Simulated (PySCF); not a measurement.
PySCF input (TPSSh/def2-TZVPD):

```python
from pyscf import gto, scf, dft

mol = gto.M(
    atom='''
    B    -0.00000000   -0.00000000   -0.73134743
    O     0.00000000    0.00000000    0.45709214
    ''',
    basis='def2-tzvpd',
    charge=1,
    spin=0,
    verbose=4,
)

mf = dft.RKS(mol, xc='tpssh').density_fit(auxbasis='def2-universal-jkfit')
mf.grids.level = 3
mf.conv_tol = 1e-9
mf.max_cycle = 100
mf.max_memory = 1500
mf.kernel()
if not mf.converged:
    mf = mf.newton()
    mf.kernel(mf.make_rdm1())
mf.analyze()
```

Output:

```
PySCF version 2.14.0

[INPUT] verbose = 4
[INPUT] num. atoms = 2
[INPUT] num. electrons = 12
[INPUT] charge = 1
[INPUT] spin (= nelec alpha-beta = 2S) = 0
[INPUT] symmetry False subgroup None
[INPUT] Mole.unit = angstrom
[INPUT] Symbol           X                Y                Z      unit          X                Y                Z       unit  Magmom
[INPUT]  1 B      0.000000000000   0.000000000000  -0.731347430000 AA    0.000000000000   0.000000000000  -1.382046344605 Bohr   0.0
[INPUT]  2 O      0.000000000000   0.000000000000   0.457092140000 AA    0.000000000000   0.000000000000   0.863778958291 Bohr   0.0

nuclear repulsion = 17.8108243541571
number of shells = 27
number of NR pGTOs = 107
number of NR cGTOs = 77
basis = def2-tzvpd
ecp = {}

******** <class 'pyscf.df.df_jk.DFRKS'> ********
method = DFRKS
initial guess = minao
damping factor = 0
level_shift factor = 0
DIIS = <class 'pyscf.scf.diis.CDIIS'>
diis_start_cycle = 1
diis_space = 8
diis_damp = 0
SCF conv_tol = 1e-09
SCF conv_tol_grad = None
SCF max_cycles = 100
direct_scf = False
XC library pyscf.dft.libxc version 7.1.2
    S. Lehtola, C. Steigemann, M. J. T. Oliveira, and M. A. L. Marques,  SoftwareX 7, 1–5 (2018)
XC functionals = tpssh
    V. N. Staroverov, G. E. Scuseria, J. Tao, and J. P. Perdew,  J. Chem. Phys. 119, 12129 (2003)
radial grids:
    Treutler-Ahlrichs [JCP 102, 346 (1995); DOI:10.1063/1.469408] (M4) radial grids

becke partition: Becke, JCP 88, 2547 (1988); DOI:10.1063/1.454033
pruning grids: <function nwchem_prune>
grids dens level: 3
symmetrized grids: False
atomic radii adjust function: <function treutler_atomic_radii_adjust>
small_rho_cutoff = 0
Set gradient conv threshold to 3.16228e-05
Initial guess from minao.
tot grids = 28128
******** <class 'pyscf.df.df.DF'> ********
auxbasis = def2-universal-jkfit
init E= -100.191740933418
  HOMO = -0.481646519271543  LUMO = -0.260945446498585  gap/eV = 6.00558
cycle= 1 E= -99.3391085560494  delta_E= 0.853  |g|=    1  |ddm|= 1.46
  HOMO = -0.608090599388293  LUMO = -0.452024890271392  gap/eV = 4.24676
cycle= 2 E= -94.415168389904  delta_E= 4.92  |g|= 3.95  |ddm|= 2.41
  HOMO = -0.700869070469294  LUMO = -0.5684028369859  gap/eV = 3.60459
cycle= 3 E= -99.5735084542588  delta_E= -5.16  |g|= 0.164  |ddm|= 2.22
  HOMO = -0.697388692449934  LUMO = -0.602407545957139  gap/eV = 2.58457
cycle= 4 E= -99.5837037708534  delta_E= -0.0102  |g|= 0.0544  |ddm|= 0.209
  HOMO = -0.702118565466239  LUMO = -0.602727051489719  gap/eV = 2.70458
cycle= 5 E= -99.5842393061679  delta_E= -0.000536  |g|= 0.022  |ddm|= 0.0631
  HOMO = -0.703398927765034  LUMO = -0.602565221553284  gap/eV = 2.74382
cycle= 6 E= -99.5843249427344  delta_E= -8.56e-05  |g|= 0.00771  |ddm|= 0.0108
  HOMO = -0.7034770777988  LUMO = -0.601953321562412  gap/eV = 2.76260
cycle= 7 E= -99.5843374406012  delta_E= -1.25e-05  |g|= 0.000591  |ddm|= 0.00517
  HOMO = -0.703611053707124  LUMO = -0.601981929999681  gap/eV = 2.76547
cycle= 8 E= -99.5843374937235  delta_E= -5.31e-08  |g|= 0.000225  |ddm|= 0.000637
  HOMO = -0.703582365743068  LUMO = -0.601967003951536  gap/eV = 2.76509
cycle= 9 E= -99.5843375041546  delta_E= -1.04e-08  |g|= 3.27e-05  |ddm|= 0.000206
  HOMO = -0.703578776621306  LUMO = -0.601965192297371  gap/eV = 2.76505
cycle= 10 E= -99.5843375043752  delta_E= -2.21e-10  |g|= 5.58e-06  |ddm|= 2.43e-05
  HOMO = -0.703580494734942  LUMO = -0.601965131374904  gap/eV = 2.76509
Extra cycle  E= -99.584337504291  delta_E= 8.42e-11  |g|= 2.13e-05  |ddm|= 1.32e-05
converged SCF energy = -99.584337504291
**** SCF Summaries ****
Total Energy =                         -99.584337504290971
Nuclear Repulsion Energy =              17.810824354157113
One-electron Energy =                 -166.793340244929425
Two-electron Energy =                   49.398178386481327
Two-electron Coulomb Energy =           61.664847973490076
DFT Exchange-Correlation Energy =      -12.266669587008751
HOMO-LUMO gap [eV] =                     2.765094877952572
**** MO energy ****
MO #1   energy= -19.445218352303   occ= 2
MO #2   energy= -7.24301106792033  occ= 2
MO #3   energy= -1.3391410577039   occ= 2
MO #4   energy= -0.761282845625818 occ= 2
MO #5   energy= -0.703580494734967 occ= 2
MO #6   energy= -0.703580494734942 occ= 2
MO #7   energy= -0.601965131374904 occ= 0
MO #8   energy= -0.347184265790775 occ= 0
MO #9   energy= -0.347184265790774 occ= 0
MO #10  energy= -0.15583916951993  occ= 0
MO #11  energy= -0.139949958133583 occ= 0
MO #12  energy= -0.0975832879203982 occ= 0
MO #13  energy= -0.0975832879203966 occ= 0
MO #14  energy= -0.0613020927870048 occ= 0
MO #15  energy= -0.0613020845009009 occ= 0
MO #16  energy= -0.0569024262679818 occ= 0
MO #17  energy= -0.0338389270006026 occ= 0
MO #18  energy= -0.0338389270005986 occ= 0
MO #19  energy= 0.00825144661494903 occ= 0
MO #20  energy= 0.0382691777680009 occ= 0
MO #21  energy= 0.0640634977103374 occ= 0
MO #22  energy= 0.0640634977103842 occ= 0
MO #23  energy= 0.127005291361207  occ= 0
MO #24  energy= 0.134841371562536  occ= 0
MO #25  energy= 0.19486533647776   occ= 0
MO #26  energy= 0.194865390141037  occ= 0
MO #27  energy= 0.261328368079937  occ= 0
MO #28  energy= 0.261328368079954  occ= 0
MO #29  energy= 0.293631897364476  occ= 0
MO #30  energy= 0.293631945105578  occ= 0
MO #31  energy= 0.3104973467083    occ= 0
MO #32  energy= 0.352968152300816  occ= 0
MO #33  energy= 0.352968152300857  occ= 0
MO #34  energy= 0.447641287178062  occ= 0
MO #35  energy= 0.517381468338634  occ= 0
MO #36  energy= 0.517381468338647  occ= 0
MO #37  energy= 0.624202663525981  occ= 0
MO #38  energy= 0.652322344299282  occ= 0
MO #39  energy= 0.706655797036181  occ= 0
MO #40  energy= 0.762500690100749  occ= 0
MO #41  energy= 0.762500690100778  occ= 0
MO #42  energy= 1.01466951532932   occ= 0
MO #43  energy= 1.24191974755181   occ= 0
MO #44  energy= 1.24192009088846   occ= 0
MO #45  energy= 1.3328184752896    occ= 0
MO #46  energy= 1.33281847528962   occ= 0
MO #47  energy= 1.34886041954702   occ= 0
MO #48  energy= 1.34886041954703   occ= 0
MO #49  energy= 1.51606579267919   occ= 0
MO #50  energy= 1.51606703227217   occ= 0
MO #51  energy= 1.64507406758359   occ= 0
MO #52  energy= 1.70296416271361   occ= 0
MO #53  energy= 1.70296416271362   occ= 0
MO #54  energy= 1.7426969885453    occ= 0
MO #55  energy= 1.74269797179403   occ= 0
MO #56  energy= 1.97509815433499   occ= 0
MO #57  energy= 2.19406214658502   occ= 0
MO #58  energy= 2.19406214658505   occ= 0
MO #59  energy= 2.37469166082771   occ= 0
MO #60  energy= 2.75235895025395   occ= 0
MO #61  energy= 2.75235895025397   occ= 0
MO #62  energy= 3.05562506249807   occ= 0
MO #63  energy= 3.45272543009542   occ= 0
MO #64  energy= 4.84776207819233   occ= 0
MO #65  energy= 4.84776207819238   occ= 0
MO #66  energy= 5.10309630895415   occ= 0
MO #67  energy= 5.1031057285157    occ= 0
MO #68  energy= 5.40002134825034   occ= 0
MO #69  energy= 5.40002134825037   occ= 0
MO #70  energy= 5.68516181334545   occ= 0
MO #71  energy= 6.09748017115897   occ= 0
MO #72  energy= 6.09761038812623   occ= 0
MO #73  energy= 6.44789698523124   occ= 0
MO #74  energy= 6.44789698523128   occ= 0
MO #75  energy= 6.74729319803147   occ= 0
MO #76  energy= 13.5524114752275   occ= 0
MO #77  energy= 43.5552958316838   occ= 0
 ** Mulliken pop on meta-lowdin orthogonal AOs  **
 ** Mulliken pop  **
pop of  0 B 1s            1.99955
pop of  0 B 2s            0.47093
pop of  0 B 3s            0.00826
pop of  0 B 4s            0.00038
pop of  0 B 5s            0.00100
pop of  0 B 6s            0.00001
pop of  0 B 2px           0.53513
pop of  0 B 2py           0.53513
pop of  0 B 2pz           0.28976
pop of  0 B 3px           0.02346
pop of  0 B 3py           0.02346
pop of  0 B 3pz           0.00972
pop of  0 B 4px           0.00004
pop of  0 B 4py           0.00004
pop of  0 B 4pz           0.00567
pop of  0 B 3dxy          0.00000
pop of  0 B 3dyz          0.00185
pop of  0 B 3dz^2         0.00140
pop of  0 B 3dxz          0.00185
pop of  0 B 3dx2-y2       0.00000
pop of  0 B 4dxy          0.00000
pop of  0 B 4dyz          0.00095
pop of  0 B 4dz^2         0.00008
pop of  0 B 4dxz          0.00095
pop of  0 B 4dx2-y2       0.00000
pop of  0 B 5dxy          0.00000
pop of  0 B 5dyz          0.00022
pop of  0 B 5dz^2         0.00057
pop of  0 B 5dxz          0.00022
pop of  0 B 5dx2-y2       0.00000
pop of  0 B 4f-3          0.00000
pop of  0 B 4f-2          0.00000
pop of  0 B 4f-1          0.00013
pop of  0 B 4f+0          0.00086
pop of  0 B 4f+1          0.00013
pop of  0 B 4f+2          0.00000
pop of  0 B 4f+3          0.00000
pop of  1 O 1s            1.99997
pop of  1 O 2s            1.64567
pop of  1 O 3s            0.00330
pop of  1 O 4s            0.00074
pop of  1 O 5s            0.00007
pop of  1 O 6s            0.00003
pop of  1 O 2px           1.42186
pop of  1 O 2py           1.42186
pop of  1 O 2pz           1.54431
pop of  1 O 3px           0.00853
pop of  1 O 3py           0.00853
pop of  1 O 3pz           0.00095
pop of  1 O 4px           0.00127
pop of  1 O 4py           0.00127
pop of  1 O 4pz           0.00013
pop of  1 O 5px           0.00013
pop of  1 O 5py           0.00013
pop of  1 O 5pz           0.00025
pop of  1 O 3dxy          0.00000
pop of  1 O 3dyz          0.00530
pop of  1 O 3dz^2         0.01272
pop of  1 O 3dxz          0.00530
pop of  1 O 3dx2-y2       0.00000
pop of  1 O 4dxy          0.00000
pop of  1 O 4dyz          0.00013
pop of  1 O 4dz^2         0.00249
pop of  1 O 4dxz          0.00013
pop of  1 O 4dx2-y2       0.00000
pop of  1 O 5dxy          0.00000
pop of  1 O 5dyz          0.00055
pop of  1 O 5dz^2         0.00023
pop of  1 O 5dxz          0.00055
pop of  1 O 5dx2-y2       0.00000
pop of  1 O 4f-3          0.00000
pop of  1 O 4f-2          0.00000
pop of  1 O 4f-1          0.00046
pop of  1 O 4f+0          0.00099
pop of  1 O 4f+1          0.00046
pop of  1 O 4f+2          0.00000
pop of  1 O 4f+3          0.00000
 ** Mulliken atomic charges  **
charge of    0B =      1.08828
charge of    1O =     -0.08828

WARN: System has nonzero charge 1; the dipole moment is origin-dependent.
Location of origin: [0. 0. 0.]

Dipole moment(X, Y, Z, Debye): -0.00000, -0.00000, -5.84724
```
